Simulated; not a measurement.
One change: `[CH3][GeH]([F])[CH2]F` becomes `[CH3][GeH]([F])[F]`.

PBE0-D4/def2-TZVP geometries, multiplicity 1. Each molecule was computed in one conformer, which needn't be the lowest.

Scalar relativity is left out up to krypton.

| property | `[CH3][GeH]([F])[CH2]F` |
| --- | --- |
| LUMO energy (PBE/def2-TZVPP) / eV | -0.26 |
| HOMO energy (ωB97M-V/def2-TZVPP) / eV | -10.72 |
| HOMO–LUMO gap (PBE0/def2-TZVPP) / eV | 9.10 |
| size of the dipole moment (B3LYP/def2-TZVPP) / D | 2.57 |
| HOMO–LUMO gap (PBE/def2-TZVPP) / eV | 6.73 |
| HOMO energy (PBE0/def2-TZVPP) / eV | -8.46 |

Problem. Give the same properties after the change, and the shifts. (Best estimate.)

Solution. Computed: 
```tsv
property	`[CH3][GeH]([F])[F]`	shift
LUMO energy (PBE/def2-TZVPP) / eV	-0.29	-0.03
HOMO energy (ωB97M-V/def2-TZVPP) / eV	-11.70	-0.98
HOMO–LUMO gap (PBE0/def2-TZVPP) / eV	10.11	1.01
size of the dipole moment (B3LYP/def2-TZVPP) / D	3.18	0.61
HOMO–LUMO gap (PBE/def2-TZVPP) / eV	7.67	0.94
HOMO energy (PBE0/def2-TZVPP) / eV	-9.45	-0.99
```

Dipoles are sizes alone; their direction can turn.

B3LYP here is the variant with VWN-RPA as its local correlation; programs differ in this.

Positive LUMOs are unbound, so they and the gaps depend on the basis.

Wall-clock times of runs on species here (8 to 11 atoms): PBE0-D4/def2-TZVPP single point (2 runs), 4 to 4.2 s each on 2 to 4 threads; PBE0-D4/def2-TZVP vibrational analysis, 97 s on 2 threads. The processor was Arm Neoverse V1 (where recorded). Some hosts were shared, so the times are rough. The program was a development build.
